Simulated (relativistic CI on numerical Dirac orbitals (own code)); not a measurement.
# Forbidden lines of Bh³²⁺

Method of calculation: Dirac-Coulomb-Breit CI, orbitals from a KLI potential per configuration, model QED, unscaled Slater integrals (own radial code, finite nucleus).

CI space (outside the closed core [Kr] 4d10): 4f14 5s2 5p6 5d7, 4f14 5s2 5p6 5d6 5f, 4f14 5s2 5p5 5d8, 4f14 5s2 5p6 5d6 6s, 4f14 5s2 5p6 5d6 5g, 4f14 5s2 5p5 5d7 5f, 4f14 5s 5p6 5d8, 4f14 5s2 5p6 5d5 5f 6s, 4f14 5s2 5p6 5d6 6p, 4f14 5s2 5p5 5d7 5g, 4f14 5s 5p6 5d7 5f, 4f14 5s2 5p6 5d5 6s 6p, 4f14 5s2 5p6 5d6 6d, 4f14 5s2 5p5 5d7 6s, 4f14 5s2 5p6 5d6 7s, 4f14 5s 5p6 5d7 6s, 4f13 5s2 5p6 5d8, 4f14 5s2 5p6 5d5 6s2, 4f14 5s2 5p6 5d4 5f 6s2, 4f14 5s2 5p6 5d4 5g 6s2, 4f14 5s2 5p5 5d5 5f 6s2, 4f14 5p6 5d9, 4f14 5p5 5d10, 4f14 5p5 5d9 5f. Double excitations out of closed p, d and f shells are left out; levels of such configurations are missing from the list, as are those of other unlisted configurations, and high levels can miss mixing partners. These lack a partner that the ground configuration has and come out too high: 4f14 5s2 5p5 5d7 5g, 4f14 5s2 5p5 5d7 6s, 4f13 5s2 5p6 5d8.

```csv
λ vac (Å),Lower,Upper,Type,A (s⁻¹),log gf
55.927,4f14 5s2 5p6 5d7 4F_9/2 [1],4f14 5s2 5p6 5d6 6s 4P_5/2 [125],E2,4.90e+07,-3.86
56.035,4f14 5s2 5p6 5d7 4F_9/2 [1],4f14 5s2 5p6 5d6 6s 2F_7/2 [122],E2,7.69e+07,-3.54
56.555,4f14 5s2 5p6 5d7 2P_3/2 [2],4f14 5s2 5p6 5d6 6s 2D_3/2 [133],E2,7.61e+07,-3.84
56.641,4f14 5s2 5p6 5d7 4F_9/2 [1],4f14 5s2 5p6 5d6 6s 4F_9/2 [109],E2,4.03e+07,-3.71
56.921,4f14 5s2 5p6 5d7 2P_3/2 [2],4f14 5s2 5p6 5d6 6s 4P_5/2 [125],E2,8.06e+06,-4.63
57.032,4f14 5s2 5p6 5d7 2P_3/2 [2],4f14 5s2 5p6 5d6 6s 2F_7/2 [122],E2,1.66e+07,-4.19
57.272,4f14 5s2 5p6 5d7 2D_5/2 [3],4f14 5s2 5p6 5d6 6s 2D_3/2 [133],E2,3.66e+07,-4.14
57.648,4f14 5s2 5p6 5d7 2D_5/2 [3],4f14 5s2 5p6 5d6 6s 4P_5/2 [125],E2,8.80e+06,-4.58
57.762,4f14 5s2 5p6 5d7 2D_5/2 [3],4f14 5s2 5p6 5d6 6s 2F_7/2 [122],E2,3.72e+07,-3.83
58.406,4f14 5s2 5p6 5d7 2D_5/2 [3],4f14 5s2 5p6 5d6 6s 4F_9/2 [109],E2,3.48e+06,-4.75
64.757,4f14 5s2 5p6 5d7 4F_9/2 [1],4f14 5s2 5p6 5d6 5f 4H°_13/2 [38],M2,5.16e+04,-6.34
385.80,4f14 5s2 5p6 5d7 4F_5/2 [13],4f14 5s2 5p6 5d7 2D_3/2 [19],M1,4.31e+05,-4.42
397.55,4f14 5s2 5p6 5d7 4F_9/2 [5],4f14 5s2 5p6 5d7 2G_7/2 [17],M1,1.09e+05,-4.69
407.59,4f14 5s2 5p6 5d7 4F_9/2 [5],4f14 5s2 5p6 5d7 2H_9/2 [15],M1,1.55e+05,-4.41
416.73,4f14 5s2 5p6 5d7 4F_7/2 [4],4f14 5s2 5p6 5d7 4F_5/2 [13],M1,4.25e+05,-4.18
421.13,4f14 5s2 5p6 5d7 4F_9/2 [1],4f14 5s2 5p6 5d7 4F_9/2 [5],M1,1.59e+05,-4.37
445.48,4f14 5s2 5p6 5d7 2H_11/2 [9],4f14 5s2 5p6 5d7 2H_9/2 [15],M1,9.27e+04,-4.56
446.80,4f14 5s2 5p6 5d7 4P_3/2 [6],4f14 5s2 5p6 5d7 4P_3/2 [14],M1,2.05e+05,-4.61
454.06,4f14 5s2 5p6 5d7 4P_5/2 [7],4f14 5s2 5p6 5d7 4P_3/2 [14],M1,2.02e+05,-4.60
454.28,4f14 5s2 5p6 5d7 4F_9/2 [1],4f14 5s2 5p6 5d7 4F_7/2 [4],M1,2.52e+05,-4.21
```

Terms are leading LS components. Brackets give the number of a level in order of energy, since labels repeat. The list gives strong lines, with weight on those to low levels, among the lowest 400 of 9178 levels, so that lines to higher ones, which can be the strongest, are missing. Levels whose partners in the same complex of configurations lie outside the list can be far off, and so can their lines. Rates are taken at the computed energies, electric ones in the length gauge.

At this charge energies of transitions that change n are usually good to better than 1 %, and those within a shell (Δn = 0) to a few per cent. Terms inside the open d or f shell come out 10 to 20 % too wide with unscaled integrals.

LS names give the leading component of a level, which can be under half, so a name can repeat, a term be missing and a line seem to break the LS rules.

Time and hardware: the calculation behind this took 21 s (wall time) on one thread of Arm Neoverse N1. The host was shared with other jobs, which can slow a run.
